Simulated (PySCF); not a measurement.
PySCF input for AlH4, SMILES [AlH4-], charge -1, B3LYP/def2-TZVPD. Geometry: PBE0-D3(BJ)/def2-TZVPD. The isomer is the one that the SMILES or the coordinates give; other isomers of the formula were not compared.

```python
import numpy as np
from pyscf import gto, scf, dft, lo
from pyscf.data import radii
from pyscf.prop.polarizability import rks as pol

mol = gto.M(
    atom='''
    Al   -0.00000000   -0.00000000    0.00000000
    H     0.95060665    0.95060666    0.95060666
    H    -0.95060665    0.95060666   -0.95060666
    H    -0.95060666   -0.95060665    0.95060665
    H     0.95060666   -0.95060666   -0.95060665
    ''',
    basis='def2-TZVPD',
    charge=-1,
    spin=0,
    symmetry=True,
    max_memory=1600,
    verbose=4,
)
mf = dft.RKS(mol, xc='b3lyp').density_fit(auxbasis='def2-universal-jkfit')
mf.grids.level = 3
mf.conv_tol = 1e-10
mf.max_cycle = 100
mf.kernel()
mf.analyze()

# [left out here: the lines that compute and print the populations, bond orders and multipoles]
```

It prints:

```
PySCF version 2.14.0

[INPUT] verbose = 4
[INPUT] num. atoms = 5
[INPUT] num. electrons = 18
[INPUT] charge = -1
[INPUT] spin (= nelec alpha-beta = 2S) = 0
[INPUT] symmetry True subgroup None
[INPUT] Mole.unit = angstrom
[INPUT] Symbol           X                Y                Z      unit          X                Y                Z       unit  Magmom
[INPUT]  1 Al     0.000000000000   0.000000000000   0.000000000000 AA    0.000000000000   0.000000000000   0.000000000000 Bohr   0.0
[INPUT]  2 H      0.950606650000   0.950606660000   0.950606660000 AA    1.796386220690   1.796386239588   1.796386239588 Bohr   0.0
[INPUT]  3 H     -0.950606650000   0.950606660000  -0.950606660000 AA   -1.796386220690   1.796386239588  -1.796386239588 Bohr   0.0
[INPUT]  4 H     -0.950606660000  -0.950606650000   0.950606650000 AA   -1.796386239588  -1.796386220690   1.796386220690 Bohr   0.0
[INPUT]  5 H      0.950606660000  -0.950606660000  -0.950606650000 AA    1.796386239588  -1.796386239588  -1.796386220690 Bohr   0.0

nuclear repulsion = 17.8934428320332
point group symmetry = Td, use subgroup D2
symmetry origin: [0.00000000e+00 1.11160361e-09 0.00000000e+00]
symmetry axis x: [1.00000000e+00 8.76633021e-10 4.38316587e-09]
symmetry axis y: [-8.76633025e-10  1.00000000e+00  8.76632920e-10]
symmetry axis z: [-4.38316587e-09 -8.76632924e-10  1.00000000e+00]
num. orbitals of irrep A = 22
num. orbitals of irrep B1 = 19
num. orbitals of irrep B2 = 19
num. orbitals of irrep B3 = 19
number of shells = 35
number of NR pGTOs = 113
number of NR cGTOs = 79
basis = def2-TZVPD
ecp = {}


[settings echo left out]
init E= -244.466625730854
HOMO (B3) = -0.314605742425529  LUMO (A) = -0.00496428125392079  gap/eV = 8.42577
cycle= 1 E= -244.861727951888  delta_E= -0.395  |g|= 0.205  |ddm|= 1.34
HOMO (B3) = -0.0347764850768342  LUMO (A) = 0.150595508248974  gap/eV = 5.04423
cycle= 2 E= -244.881597561471  delta_E= -0.0199  |g|= 0.0973  |ddm|= 0.594
HOMO (B3) = -0.0806511495862461  LUMO (A) = 0.140886018031305  gap/eV = 6.02833
cycle= 3 E= -244.886764172202  delta_E= -0.00517  |g|= 0.023  |ddm|= 0.184
HOMO (B1) = -0.0790107074469169  LUMO (A) = 0.141009340680396  gap/eV = 5.98705
cycle= 4 E= -244.88689531401  delta_E= -0.000131  |g|= 0.00348  |ddm|= 0.0283
HOMO (B1) = -0.0793791927779948  LUMO (A) = 0.140802126075053  gap/eV = 5.99144
cycle= 5 E= -244.88689626602  delta_E= -9.52e-07  |g|= 0.000571  |ddm|= 0.0027
HOMO (B1) = -0.0794322562045111  LUMO (A) = 0.140767863747975  gap/eV = 5.99195
cycle= 6 E= -244.886896394658  delta_E= -1.29e-07  |g|= 1.86e-05  |ddm|= 0.000887
HOMO (B3) = -0.0794363957615496  LUMO (A) = 0.140768118329077  gap/eV = 5.99207
cycle= 7 E= -244.886896394802  delta_E= -1.44e-10  |g|= 1.88e-06  |ddm|= 8e-05
HOMO (B1) = -0.0794355068117554  LUMO (A) = 0.140768359331125  gap/eV = 5.99205
cycle= 8 E= -244.8868963948  delta_E= 2.27e-12  |g|= 4.74e-08  |ddm|= 6.22e-06
HOMO (B1) = -0.0794355171590944  LUMO (A) = 0.140768361703891  gap/eV = 5.99205
Extra cycle  E= -244.886896394799  delta_E= 1.71e-13  |g|= 2.25e-08  |ddm|= 1.87e-07
converged SCF energy = -244.886896394799
**** SCF Summaries ****
Total Energy =                        -244.886896394799464
Nuclear Repulsion Energy =              17.893442832033159
One-electron Energy =                 -379.091139968754590
Two-electron Energy =                  116.310800741921980
Two-electron Coulomb Energy =          136.630442731337183
DFT Exchange-Correlation Energy =      -20.319641989415199
HOMO-LUMO gap [eV] =                     5.992052750842021
Wave-function symmetry = A
occupancy for each irrep:      A   B1   B2   B3
                               3    2    2    2
**** MO energy ****
MO #1 (A #1), energy= -55.7686615622796 occ= 2
MO #2 (A #2), energy= -3.87824979917604 occ= 2
MO #3 (B1 #1), energy= -2.43077950380952 occ= 2
MO #4 (B2 #1), energy= -2.43077950378999 occ= 2
MO #5 (B3 #1), energy= -2.43077950380952 occ= 2
MO #6 (A #3), energy= -0.20683634098853 occ= 2
MO #7 (B1 #2), energy= -0.0794355171590944 occ= 2
MO #8 (B2 #2), energy= -0.0794355174122918 occ= 2
MO #9 (B3 #2), energy= -0.0794355171590952 occ= 2
MO #10 (A #4), energy= 0.140768361703891 occ= 0
MO #11 (B1 #3), energy= 0.194004256981485 occ= 0
MO #12 (B2 #3), energy= 0.194004257126604 occ= 0
MO #13 (B3 #3), energy= 0.194004256981485 occ= 0
MO #14 (A #5), energy= 0.204359708617645 occ= 0
MO #15 (A #6), energy= 0.20435970866726 occ= 0
MO #16 (B2 #4), energy= 0.235095788474323 occ= 0
MO #17 (B1 #4), energy= 0.235095788503652 occ= 0
MO #18 (B3 #4), energy= 0.235095788503672 occ= 0
MO #19 (A #7), energy= 0.285903844083365 occ= 0
MO #20 (B1 #5), energy= 0.316879079118543 occ= 0
MO #21 (B2 #5), energy= 0.316879079378018 occ= 0
MO #22 (B3 #5), energy= 0.316879079118537 occ= 0
MO #23 (A #8), energy= 0.367298721466328 occ= 0
MO #24 (A #9), energy= 0.367298721678903 occ= 0
MO #25 (A #10), energy= 0.371378800776188 occ= 0
MO #26 (B2 #6), energy= 0.397072586475423 occ= 0
MO #27 (B1 #6), energy= 0.397072586580904 occ= 0
MO #28 (B3 #6), energy= 0.397072586580906 occ= 0
MO #29 (B1 #7), energy= 0.472411716721612 occ= 0
MO #30 (B2 #7), energy= 0.472411716743361 occ= 0
MO #31 (B3 #7), energy= 0.472411716721608 occ= 0
MO #32 (B1 #8), energy= 0.489568197128792 occ= 0
MO #33 (B2 #8), energy= 0.489568196928507 occ= 0
MO #34 (B3 #8), energy= 0.489568197128856 occ= 0
MO #35 (A #11), energy= 0.554996790355112 occ= 0
MO #36 (A #12), energy= 0.594024012990283 occ= 0
MO #37 (A #13), energy= 0.594024013433349 occ= 0
MO #38 (B1 #9), energy= 0.650896117096552 occ= 0
MO #39 (B2 #9), energy= 0.650896117032776 occ= 0
MO #40 (B3 #9), energy= 0.650896117096591 occ= 0
MO #41 (B1 #10), energy= 0.743074048492207 occ= 0
MO #42 (B3 #10), energy= 0.743074048492199 occ= 0
MO #43 (B2 #10), energy= 0.743074048780994 occ= 0
MO #44 (A #14), energy= 0.781050132415332 occ= 0
MO #45 (B1 #11), energy= 1.02341807261576 occ= 0
MO #46 (B2 #11), energy= 1.02341807255717 occ= 0
MO #47 (B3 #11), energy= 1.02341807261576 occ= 0
MO #48 (B1 #12), energy= 1.06875969040302 occ= 0
MO #49 (B2 #12), energy= 1.06875969044842 occ= 0
MO #50 (B3 #12), energy= 1.068759690403 occ= 0
MO #51 (A #15), energy= 1.1093359398196 occ= 0
MO #52 (A #16), energy= 1.10933594073989 occ= 0
MO #53 (B2 #13), energy= 1.17930449171191 occ= 0
MO #54 (B1 #13), energy= 1.17930449297264 occ= 0
MO #55 (B3 #13), energy= 1.17930449297264 occ= 0
MO #56 (A #17), energy= 1.25054917061578 occ= 0
MO #57 (A #18), energy= 1.962019249427 occ= 0
MO #58 (A #19), energy= 1.96201925039425 occ= 0
MO #59 (B1 #14), energy= 2.00208082433468 occ= 0
MO #60 (B3 #14), energy= 2.00208082433467 occ= 0
MO #61 (B2 #14), energy= 2.00208082644593 occ= 0
MO #62 (B1 #15), energy= 2.15965276758133 occ= 0
MO #63 (B3 #15), energy= 2.15965276758134 occ= 0
MO #64 (B2 #15), energy= 2.15965276938558 occ= 0
MO #65 (A #20), energy= 2.22355344486368 occ= 0
MO #66 (B1 #16), energy= 2.27554223141005 occ= 0
MO #67 (B3 #16), energy= 2.27554223141002 occ= 0
MO #68 (B2 #16), energy= 2.27554223155046 occ= 0
MO #69 (B2 #17), energy= 2.60511948520718 occ= 0
MO #70 (B1 #17), energy= 2.60511948583393 occ= 0
MO #71 (B3 #17), energy= 2.60511948583393 occ= 0
MO #72 (A #21), energy= 2.99543086792548 occ= 0
MO #73 (B1 #18), energy= 3.0678127577621 occ= 0
MO #74 (B2 #18), energy= 3.06781275836371 occ= 0
MO #75 (B3 #18), energy= 3.06781275776206 occ= 0
MO #76 (A #22), energy= 7.67499547786869 occ= 0
MO #77 (B1 #19), energy= 9.61844043943121 occ= 0
MO #78 (B2 #19), energy= 9.6184404394995 occ= 0
MO #79 (B3 #19), energy= 9.61844043943107 occ= 0
 ** Mulliken pop on meta-lowdin orthogonal AOs  **
 ** Mulliken pop  **
pop of  0 Al 1s           1.99998
pop of  0 Al 2s           1.99962
pop of  0 Al 3s           0.97932
pop of  0 Al 4s           0.00080
pop of  0 Al 5s           0.00016
pop of  0 Al 6s           0.00033
pop of  0 Al 2px          1.99979
pop of  0 Al 2py          1.99979
pop of  0 Al 2pz          1.99979
pop of  0 Al 3px          0.69635
pop of  0 Al 3py          0.69635
pop of  0 Al 3pz          0.69635
pop of  0 Al 4px          0.00070
pop of  0 Al 4py          0.00070
pop of  0 Al 4pz          0.00070
pop of  0 Al 5px          0.00023
pop of  0 Al 5py          0.00023
pop of  0 Al 5pz          0.00023
pop of  0 Al 6px          0.00053
pop of  0 Al 6py          0.00053
pop of  0 Al 6pz          0.00053
pop of  0 Al 3dxy         0.00822
pop of  0 Al 3dyz         0.00822
pop of  0 Al 3dz^2        0.00000
pop of  0 Al 3dxz         0.00822
pop of  0 Al 3dx2-y2      0.00000
pop of  0 Al 4dxy         0.00064
pop of  0 Al 4dyz         0.00064
pop of  0 Al 4dz^2        0.00000
pop of  0 Al 4dxz         0.00064
pop of  0 Al 4dx2-y2      0.00000
pop of  0 Al 5dxy         0.00000
pop of  0 Al 5dyz         0.00000
pop of  0 Al 5dz^2        0.00000
pop of  0 Al 5dxz         0.00000
pop of  0 Al 5dx2-y2      0.00000
pop of  0 Al 4f-3         0.00009
pop of  0 Al 4f-2         0.00093
pop of  0 Al 4f-1         0.00006
pop of  0 Al 4f+0         0.00015
pop of  0 Al 4f+1         0.00006
pop of  0 Al 4f+2         0.00000
pop of  0 Al 4f+3         0.00009
pop of  1 H 1s            1.21852
pop of  1 H 2s            0.00080
pop of  1 H 3s            0.00112
pop of  1 H 2px           0.00017
pop of  1 H 2py           0.00017
pop of  1 H 2pz           0.00017
pop of  1 H 3px           0.00127
pop of  1 H 3py           0.00127
pop of  1 H 3pz           0.00127
pop of  2 H 1s            1.21852
pop of  2 H 2s            0.00080
pop of  2 H 3s            0.00112
pop of  2 H 2px           0.00017
pop of  2 H 2py           0.00017
pop of  2 H 2pz           0.00017
pop of  2 H 3px           0.00127
pop of  2 H 3py           0.00127
pop of  2 H 3pz           0.00127
pop of  3 H 1s            1.21852
pop of  3 H 2s            0.00080
pop of  3 H 3s            0.00112
pop of  3 H 2px           0.00017
pop of  3 H 2py           0.00017
pop of  3 H 2pz           0.00017
pop of  3 H 3px           0.00127
pop of  3 H 3py           0.00127
pop of  3 H 3pz           0.00127
pop of  4 H 1s            1.21852
pop of  4 H 2s            0.00080
pop of  4 H 3s            0.00112
pop of  4 H 2px           0.00017
pop of  4 H 2py           0.00017
pop of  4 H 2pz           0.00017
pop of  4 H 3px           0.00127
pop of  4 H 3py           0.00127
pop of  4 H 3pz           0.00127
 [note: PySCF takes these on meta-Lowdin orbitals]
 ** Mulliken atomic charges  **
charge of    0Al =     -0.10097
charge of    1H =     -0.22476
charge of    2H =     -0.22476
charge of    3H =     -0.22476
charge of    4H =     -0.22476

WARN: System has nonzero charge -1; the dipole moment is origin-dependent.
Location of origin: [0. 0. 0.]

Dipole moment(X, Y, Z, Debye):  0.00000, -0.00000, -0.00000
Mulliken charges [-0.4889 -0.1278 -0.1278 -0.1278 -0.1278] spin [0. 0. 0. 0. 0.]
lowdin charges [-0.0635 -0.2341 -0.2341 -0.2341 -0.2341] spin [0. 0. 0. 0. 0.]
meta_lowdin charges [-0.101  -0.2248 -0.2248 -0.2248 -0.2248] spin [0. 0. 0. 0. 0.]
IAO charges [ 0.0834 -0.2709 -0.2709 -0.2709 -0.2709] spin [0. 0. 0. 0. 0.]
bond order Al1-H2: Mayer 0.946, Wiberg (Lowdin) 0.972
bond order Al1-H3: Mayer 0.946, Wiberg (Lowdin) 0.972
bond order H2-H3: Mayer 0.017, Wiberg (Lowdin) 0.129
bond order Al1-H4: Mayer 0.946, Wiberg (Lowdin) 0.972
bond order H2-H4: Mayer 0.017, Wiberg (Lowdin) 0.129
bond order H3-H4: Mayer 0.017, Wiberg (Lowdin) 0.129
bond order Al1-H5: Mayer 0.946, Wiberg (Lowdin) 0.972
bond order H2-H5: Mayer 0.017, Wiberg (Lowdin) 0.129
bond order H3-H5: Mayer 0.017, Wiberg (Lowdin) 0.129
bond order H4-H5: Mayer 0.017, Wiberg (Lowdin) 0.129
dipole / D [ 0.  0. -0.] traceless quadrupole (Buckingham) / D A [[ 0.  0.  0.]
 [ 0. -0. -0.]
 [ 0. -0.  0.]]
ESP charges [ 0.519  -0.3797 -0.3797 -0.3797 -0.3797]
Isotropic polarizability 56.8426608185
Polarizability anisotropy 3.02046778814e-08
```

The calculation finished and met its thresholds.
